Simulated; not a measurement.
Valence configurations of neutral livermorium (all share [Rn]). Calculated with a radial shooting solver on a logarithmic mesh with Libxc functionals: scalar-relativistic Kohn-Sham, PBEsol, spin-polarised, spherical densities, point nucleus; open shells are filled with parallel spins first (spin-orbit coupling, left out, can overturn this in heavy ions). Energies are relative to 5f14 6d10 7s2 7p4; eigenvalues in eV for spin up.

valence                E (eV)  moment (Bohr magnetons)    e(5f)    e(6d)   e(7p)    e(7s)
5f14 6d10 7s2 7p4       0.000                        2  -125.43  -26.331  -5.664  -22.328
5f13.5 6d10 7s2 7p4.5  61.752                        2  -131.78  -28.763  -6.047  -23.571
5f14 6d10 7s1 7p5      17.267                        2  -127.84  -28.519  -6.375  -23.994
5f12 6d10 7s2 7p6      262.87                        2  -151.00  -36.086  -7.112  -27.163
5f13 6d10 7s2 7p5      126.13                        2  -138.16  -31.196  -6.413  -24.788
5f14 6d10 7s1.5 7p4.5   8.585                        2  -126.65  -27.437  -6.024  -23.172
5f13.5 6d10 7s1 7p5.5  79.735                        2  -134.15  -30.901  -6.732  -25.185
5f14 6d9 7s2 7p5       22.505                        2  -130.27  -30.001  -6.410  -24.549

A standard periodic table (an extrapolation for this element) lists [Rn] 5f14 6d10 7s2 7p4 as the ground configuration; this level of theory agrees among the configurations tried. The energies are those of spherical high-spin densities, not of single terms.

Timing: 8 timed runs behind this took 0.32 to 0.37 s of wall time each (median 0.33 s), on one thread (processor not recorded).
